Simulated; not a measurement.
C2H4ClNOSi can be A, `C[SiH](Cl)N=C=O`, or B, `CO[SiH](Cl)C#N`.

Calculated with an electronic-structure code (gas phase, PBE0-D4/def2-TZVP geometries, no zero-point term in ΔE). CBS: MP2 limit from def2 TZ/QZ plus the TZ coupled-cluster correction, frozen cores. Functionals use def2-TZVPP. B3LYP here is the variant with VWN-RPA as its local correlation; programs differ in this. One conformer a species, not always the lowest.

A:

```xyz
10

C    -0.290    0.683    1.441
Si   -0.401   -0.563    0.084
Cl   -2.217   -0.403   -0.862
N     0.843   -0.283   -1.052
C     1.317   -0.198   -2.147
O     1.822   -0.101   -3.189
H    -0.402    1.694    1.043
H     0.681    0.612    1.938
H    -1.074    0.512    2.181
H    -0.278   -1.955    0.563
```

B:

```xyz
10

C     0.648    0.450    1.374
O     1.038    0.069    0.065
Si    0.097   -0.615   -1.049
Cl   -0.634   -2.423   -0.462
C    -1.390    0.456   -1.318
N    -2.297    1.150   -1.467
H     1.490    0.970    1.831
H     0.402   -0.430    1.975
H    -0.215    1.121    1.346
H     0.860   -0.746   -2.296
```

(1) Which is lower in electronic energy at CCSD(T)/CBS, and by how much? (Best estimate.)

(2) Give E(B) − E(A) in kJ/mol with PBE-D4, ωB97M-V, B3LYP-D4, CCSD(T)/def2-SVP, CCSD/def2-TZVPP, HF/def2-TZVPP, CCSD(T)/def2-TZVPP. (An estimate is asked.)

(3) Does the order hold for the free energy at 298.15 K (harmonic terms from PBE0-D4)? (Best estimate.)

Largest T1 diagnostic: 0.014.

Results:

(1) The program gave: A, by 71.0 kJ/mol.

(2) Computed: PBE-D4 118.4, ωB97M-V 86.5, B3LYP-D4 96.6, CCSD(T)/def2-SVP 83.2, CCSD/def2-TZVPP 65.7, HF/def2-TZVPP 73.1, CCSD(T)/def2-TZVPP 69.9. None reverses the order clearly.

(3) Computed: Yes: G(B) − G(A) = +74.3 kJ/mol, for one conformer each. Modes under 60 cm⁻¹, often nearly free rotors, make the harmonic entropy too high.

From BLYP to BHLYP (50 % exact exchange), in def2-TZVPP and without D4, E(B) − E(A) moves by −10.0 kJ/mol. At CCSD(T), def2-SVP lies +12.3 kJ/mol from the extrapolated value and def2-TZVPP −1.1 kJ/mol.

Wall-clock times of runs on species here (10 atoms): PBE-D4/def2-TZVPP single point (2 runs), 2.8 to 2.9 s each; B3LYP-D4/def2-TZVPP single point (2 runs), 6 s each; CCSD(T)/def2-SVP single point (2 runs), 7 to 7.5 s each; wB97M-V/def2-TZVPP single point (2 runs), 13 to 14 s each; PBE0-D4/def2-TZVP relaxation (2 runs), 57 to 60 s each; CCSD(T)/def2-TZVPP single point (2 runs), 3.8 min each. They ran on 4 threads of Arm Neoverse V1 (where recorded). Some hosts were shared with other jobs. The program was a development build.
